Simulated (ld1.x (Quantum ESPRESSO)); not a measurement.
**U: one change to a TM potential, before and after**

```json
{
  "Element": "uranium (U)",
  "Generator": "ld1.x (Quantum ESPRESSO) 7.5",
  "Type": "norm-conserving Troullier–Martins (Kleinman–Bylander form)",
  "Functional": "Wu–Cohen",
  "Relativity": "scalar-relativistic",
  "Frozen core": "[Xe] 4f14 5d10 6s2",
  "Valence charge": "12",
  "Reference configuration": "5f3 6p6 6d1 7s1 7p0 (charge +1)",
  "Partial waves": "7s (bound): rc 3.65 bohr; 6p (bound): rc 2.85 bohr; 6d (bound): rc 3.00 bohr; 5f (bound): rc 1.80 bohr",
  "Local potential": "all-electron potential smoothed inside 1.40 bohr (lloc = -2)",
  "Core correction": "Bessel-smoothed model core inside 0.95 bohr"
}
```

All-electron outer shells of the reference configuration (Wu–Cohen, scalar-relativistic, ld1.x):

```tsv
shell	level (eV)	outermost node (bohr)	outermost maximum (bohr)
5d	-105.00	0.43	0.80
6s	-53.98	0.78	1.35
6p	-29.33	0.89	1.61
5f	-9.39	0.44	1.07
7s	-9.30	1.74	3.33
6d	-7.90	1.07	2.35
7p	-5.25	2.18	4.39
```

Change: all radii but the core radius scaled by about 1.34 (s 4.90, p 3.82, d 4.02, f 2.42 bohr); local potential all-electron potential smoothed inside 1.88 bohr (lloc = -2).

Cutoffs: the cutoffs (Ry, on a coarse ladder) from which the occupation-weighted sum of valence levels, in a spherical-Bessel basis at the reference potential, stays within 10 and 1 mRy of its value at 400 Ry; they do not see the model core or the augmentation charge, which bear on the density cutoff. Errors are all-electron minus pseudo energies relative to the spin-unpolarised reference configuration.

What does the change do?

The potential gets softer (80 Ry and 100 Ry → 60 Ry and 70 Ry); both files keep a bound ghost (s); the number of tests that count goes from 6 to 7; of the 6 tests that both files solve, the error grows in 2 and shrinks in 3 by more than 15 % and 0.3 meV (median size 25.2 → 29.6 meV). A larger radius leaves more room for a smooth pseudo-wave, so fewer plane waves are needed.

| quantity | base | changed |
| --- | --- | --- |
| cutoff, loose | 80 Ry | 60 Ry |
| cutoff, tight | 100 Ry | 70 Ry |
| loose cutoff by channel (10 mRy a level) | s 6 Ry, p 8 Ry, d 8 Ry, f 80 Ry | s 6 Ry, p 10 Ry, d 8 Ry, f 55 Ry |
| bound ghosts | s | s |
| tests counted (converged, no solver errors) | 6 of 7 | 7 of 7 |
| error for 5f3 6p6 6d1 7s2 7p0, meV [ΔE -6.74 eV] | +21 | -0.3 |
| error for 5f3 6p6 6d1 7s0 7p0, meV [ΔE 11.99 eV] | -15 | -45 |
| error for 5f3 6p6 6d0 7s0 7p0, meV [ΔE 30.10 eV] | -29 | -128 |
| error for 5f3 6p6 6d1 7s0 7p2, meV [ΔE -0.08 eV] | +365 | +193 |
| error for 5f3 6p6 6d2 7s0 7p0, meV [ΔE 1.48 eV] | -15 | +14 |
| error for 5f4 6p6 6d0 7s1 7p0, meV [ΔE -0.60 eV] | -34 | -1.7 |

Base: Tests not counted: 5f3 6p6 6d0 7s2 7p0 (solver errors, printed error -11.5 eV). A true bound ghost makes a file unfit for plane-wave use even where its test errors are small: the radial tests pick states by their node count and pass the ghost by. Where a test does run into it, the solver fails or the error is huge.

Time and hardware: two timed runs behind this took 2.1 s of wall time each, on one thread (processor not recorded).
